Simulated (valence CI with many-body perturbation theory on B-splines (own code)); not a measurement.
**Cn CVIII in brief**

Level of theory: valence CI with perturbative core correlation (CI+MBPT): three valence electrons over a frozen Dirac-Fock core [He], radial functions for each j: 11 s, 11 p, 10 d, 8 f, 5 g, 2 h, with the one-electron correlation potential Σ1 (screened to all orders), the two-electron term Σ2, the three-electron term Σ3, Breit, model QED; selected single and double excitations, second order for the rest, scaled by the run's own slope (own B-spline code, finite nucleus).

The last digits are not significant, and no measured levels were compared; by estimate large intervals hold to a few tenths of a per cent, small ones and those within an open d or f shell to about a per cent. The start configuration was taken from a lighter ion of the sequence.

Levels are named by their leading jj configuration (3d3/2^4 stands for four electrons in 3d with j = 3/2), which in mixed levels can hold well under half, so a name can repeat and another be missing.

Rates and lifetimes use the calculated energies. Strong lines usually hold to 10 to 20 %, long lifetimes can be off by a factor of two.

What is the ground level?

(2s^2 2p1/2) J=1/2, composition 100 % 2s2 2p 2P°, g = 0.523.

Where does the other parity begin?

At (2s 2p1/2^2) J=1/2, 504 eV.

What is the ionisation energy?

53328 eV.

How well does LS coupling describe the low levels?

Among the lowest 20 levels the leading LS term, summed over configurations, holds 77 % on average. For single configurations the figures are 76 % in LS and 99 % in jj coupling. Terms mix most in the J = 1/2 level at 504 eV, where the leading one holds 46 %.

Among levels below 48863 eV, which E1 lines absorb most strongly from the ground level?

to (2s 2p1/2 2p3/2) J=3/2 at 0.1038 nm, f = 0.399; to (2s^2 3d3/2) J=3/2 at 0.03578 nm, f = 0.380; to (2s 2p1/2 2p3/2) J=1/2 at 0.1037 nm, f = 0.205.

The run behind this took 1.7 min on one thread of Arm Neoverse V1. The host was shared with other jobs, which can slow a run.
